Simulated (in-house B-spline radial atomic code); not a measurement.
Ionising Fr⁶⁺ with different functionals

Computed with an all-electron radial atomic-structure program (B-spline basis): scalar-relativistic (spin-free X2C) Hamiltonian, Fermi nucleus of rms radius 5.6951 fm, spin-polarised at highest spin, spherical fractional occupations for the functionals, the average over the highest-spin determinants for Hartree-Fock. The ionisation energy is the difference of two self-consistent energies, [Xe] 4f14 5d10 6s2 6p1 → [Xe] 4f14 5d10 6s2, without Breit or QED terms; ε is the level of the shell that loses the electron (its least bound occupied spin orbital). There is no spin-orbit coupling in this Hamiltonian.

Hybrids are left out here: with spherical fractional occupations of an open shell their exact exchange keeps a self-interaction that integer-occupation calculations don't have.

```
           method          rung  ΔSCF (eV)  -ε(6p) (eV)
     Hartree-Fock  Hartree-Fock      74.90        75.11
         LDA VWN5           LDA      76.41        70.77
         LDA PW92           LDA      76.40        70.76
LDA exchange-only           LDA      75.03        69.47
              PBE           GGA          ?            ?
           PBEsol           GGA      75.97        70.45
             BLYP           GGA      76.02        70.34
             RPBE           GGA      75.72        70.20
             PW91           GGA      76.04        70.47
             BP86           GGA      76.06        70.53
             AM05           GGA      75.96        70.44
             OLYP           GGA      75.75        70.28
             TPSS      meta-GGA      75.60        70.16
             SCAN      meta-GGA      75.96        70.45
           r2SCAN      meta-GGA          ?            ?
          revTPSS      meta-GGA      75.54        70.15
```

What does PBE give?

ΔSCF 75.91 eV, and -ε(6p) = 70.34 eV.

What does r2SCAN give?

ΔSCF 75.55 eV, and -ε(6p) = 70.36 eV.

How do they compare with the NIST value?

NIST lists 80 eV ± 2 (tabulated theory, ground level to ground level). Errors run from -5.10 to -3.59 eV. The correlated functionals all miss on the same side by more than they spread, so the cause is common to them (spin-orbit coupling, Breit-QED terms, multiplet and fine-structure energies, or a listed next ion that isn't the cheapest removal here) and closeness doesn't rank the functionals. Hartree-Fock also lacks correlation.

Time and hardware: 16 timed runs behind this took 0.35 to 0.68 s of wall time each (median 0.39 s), on one thread (processor not recorded).
